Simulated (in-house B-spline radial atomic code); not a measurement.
Radial electron density of No IV (No3+), [Rn] 5f13. Level of theory: Dirac-Kohn-Sham CAM-B3LYP, spherical fractional occupations, Fermi nucleus of rms radius 5.89892 fm; calculated with a radial B-spline atomic code at the basis-set limit.

Caution: exact exchange at fractional occupations of open shells leaves self-interaction of up to several eV.

Columns: r (bohr), 4πr²n(r) (electrons per bohr), bar.

```
0.000196    4.766 #
0.000244    6.577 #
0.000303    8.941 ##
0.000377    12.06 ###
0.000469    16.12 ####
0.000583    21.33 #####
0.000725       28 ######
0.000902    36.42 ########
 0.00112    46.78 ##########
  0.0014    59.77 #############
 0.00174    74.78 ################
 0.00216     91.8 ####################
 0.00268    110.3 ########################
 0.00334    129.6 ############################
 0.00415    147.1 ################################
 0.00516    160.9 ###################################
 0.00642    168.6 #####################################
 0.00798    168.5 #####################################
 0.00993    161.3 ###################################
  0.0123    151.5 #################################
  0.0154    145.8 ################################
  0.0191    151.9 #################################
  0.0237    170.7 #####################################
  0.0295    193.2 ##########################################
  0.0367    202.4 ############################################
  0.0457    189.3 #########################################
  0.0568      169 #####################################
  0.0706    169.3 #####################################
  0.0878    192.4 ##########################################
   0.109    199.5 ###########################################
   0.136    165.8 ####################################
   0.169    133.8 #############################
    0.21    142.5 ###############################
   0.261    150.4 #################################
   0.325    112.7 #########################
   0.404    67.94 ###############
   0.503    55.25 ############
   0.625    53.65 ############
   0.777    42.31 #########
   0.967    28.63 ######
     1.2     18.8 ####
    1.49    11.13 ##
    1.86    5.122 #
    2.31    1.743 
    2.88   0.3929 
    3.58  0.05621 
    4.45 0.004407 
    5.53 0.0001706
```

On this grid the curve has 4 maxima, near 0.00642, 0.0367, 0.109, 0.261 bohr.

The 5f5/2 radial function P(r) = rR(r), positive near the nucleus, with its small component Q(r) (sign convention: Q ≈ (P' + κP/r)/2c):

```json
{"r (bohr)": "0.0154", "P": "0.001444", "Q": "0.001883"}
{"r (bohr)": "0.0237", "P": "0.006025", "Q": "0.005274"}
{"r (bohr)": "0.0367", "P": "0.0237", "Q": "0.01336"}
{"r (bohr)": "0.0568", "P": "0.08147", "Q": "0.02846"}
{"r (bohr)": "0.0878", "P": "0.2274", "Q": "0.04683"}
{"r (bohr)": "0.136", "P": "0.4665", "Q": "0.05163"}
{"r (bohr)": "0.21", "P": "0.5747", "Q": "0.02579"}
{"r (bohr)": "0.325", "P": "0.1513", "Q": "-0.01378"}
{"r (bohr)": "0.503", "P": "-0.6894", "Q": "-0.02778"}
{"r (bohr)": "0.777", "P": "-1.093", "Q": "-0.01531"}
{"r (bohr)": "1.2", "P": "-0.798", "Q": "-0.004021"}
{"r (bohr)": "1.86", "P": "-0.3494", "Q": "-0.0003892"}
{"r (bohr)": "2.88", "P": "-0.09071", "Q": "9.631e-05"}
{"r (bohr)": "4.45", "P": "-0.01054", "Q": "2.863e-05"}
```

The run behind this took 28 s on one thread (processor not recorded).
